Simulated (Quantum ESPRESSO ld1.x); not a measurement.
ld1.x (Quantum ESPRESSO 7.5) input

```
 &input
    atom='Cf',
    iswitch=1,
    rel=2,
    dft='PBE',
    config='[Ar] 3d4 4s0 4p0',
    rel_dist='average',
    lsmall=.true.,
    prefix='ld1',
    max_out_wfc=37,
    file_charge='ld1.rho',
 /
```

Output (excerpt):

```
     Program LD1 v.7.5 starts

     --------------------------- All-electron run ----------------------------

     dirac relativistic calculation

     atomic number is 98.00
     dft =PBE   lsd =0 sic =0 latt =0  beta=0.20 tr2=1.0E-14
     Exchange-correlation= PBE
                           (   1   4   3   4   0   0   0)
     mesh =2149 r(mesh) =  99.38811 a.u. xmin = -8.00 dx = 0.00800
     1 Ry =  13.60569312 eV, c = 137.03599908

     n l j   nl                  e(Ry)          e(Ha)          e(eV)
     Spin orbit split results
     1 0 0.5 1S 1( 2.00)    -10419.7894     -5209.8947   -141768.4568
     2 0 0.5 2S 1( 2.00)     -2357.1420     -1178.5710    -32070.5508
     2 1 0.5 2P 1( 2.00)     -2295.5429     -1147.7714    -31232.4517
     2 1 1.5 2P 1( 4.00)     -1903.6270      -951.8135    -25900.1652
     3 0 0.5 3S 1( 2.00)      -897.9795      -448.9897    -12217.6334
     3 1 0.5 3P 1( 2.00)      -873.3569      -436.6784    -11882.6256
     3 1 1.5 3P 1( 4.00)      -771.8257      -385.9129    -10501.2238
     3 2 1.5 3D 1( 1.60)      -739.2865      -369.6433    -10058.5055
     3 2 2.5 3D 1( 2.40)      -718.5118      -359.2559     -9775.8517
     4 0 0.5 4S 1( 0.00)      -462.9739      -231.4870     -6299.0813
     4 1 0.5 4P 1( 0.00)      -452.2383      -226.1192     -6153.0161
     4 1 1.5 4P 1( 0.00)      -413.7584      -206.8792     -5629.4701
     Averaged results
     1 0     1S 1( 2.00)    -10419.7894     -5209.8947   -141768.4568
     2 0     2S 1( 2.00)     -2357.1420     -1178.5710    -32070.5508
     2 1     2P 1( 6.00)     -2034.2656     -1017.1328    -27677.5940
     3 0     3S 1( 2.00)      -897.9795      -448.9897    -12217.6334
     3 1     3P 1( 6.00)      -805.6694      -402.8347    -10961.6911
     3 2     3D 1( 4.00)      -726.8217      -363.4109     -9888.9132
     4 0     4S 1( 0.00)      -462.9739      -231.4870     -6299.0813
     4 1     4P 1( 0.00)      -426.5851      -213.2925     -5803.9855

     final scf error:  7.6E-16 reached in  26 iterations

     Etot =  -52812.875334 Ry,  -26406.437667 Ha, -718555.774738 eV

     Ekin =   70479.822275 Ry,   35239.911138 Ha,  958926.833238 eV
     Encl = -128385.493539 Ry,  -64192.746770 Ha,-1746773.626540 eV
     Eh   =    5695.264970 Ry,    2847.632485 Ha,   77488.027434 eV
     Exc  =    -602.469040 Ry,    -301.234520 Ha,   -8197.008870 eV

     normalization and overlap integrals

     s(1S/1S) =  1.000000  <r> =   0.0124  <r2> =    0.0002  r(max) =   0.0072
     s(2S/2S) =  1.000000  <r> =   0.0508  <r2> =    0.0031  r(max) =   0.0434
     s(2P/2P) =  1.000000  <r> =   0.0408  <r2> =    0.0021  r(max) =   0.0313
     s(2P/2P) =  1.000000  <r> =   0.0517  <r2> =    0.0033  r(max) =   0.0404
     s(3S/3S) =  1.000000  <r> =   0.1281  <r2> =    0.0189  r(max) =   0.1209
     s(3P/3P) =  1.000000  <r> =   0.1194  <r2> =    0.0167  r(max) =   0.1116
     s(3P/3P) =  1.000000  <r> =   0.1366  <r2> =    0.0217  r(max) =   0.1289
     s(3D/3D) =  1.000000  <r> =   0.1163  <r2> =    0.0157  r(max) =   0.0982
     s(3D/3D) =  1.000000  <r> =   0.1213  <r2> =    0.0170  r(max) =   0.1022
     s(4S/4S) =  1.000000  <r> =   0.2468  <r2> =    0.0689  r(max) =   0.2483
     s(4P/4P) =  1.000000  <r> =   0.2400  <r2> =    0.0657  r(max) =   0.2405
     s(4P/4P) =  1.000000  <r> =   0.2634  <r2> =    0.0790  r(max) =   0.2669

     ------------------------ End of All-electron run ------------------------
```

Run on one thread of a shared host, so times are rough (Intel(R) Xeon(R) Processor @ 2.60GHz): 0.64 s of CPU time, 1.7 s wall, 26 iterations on 2149 mesh points.
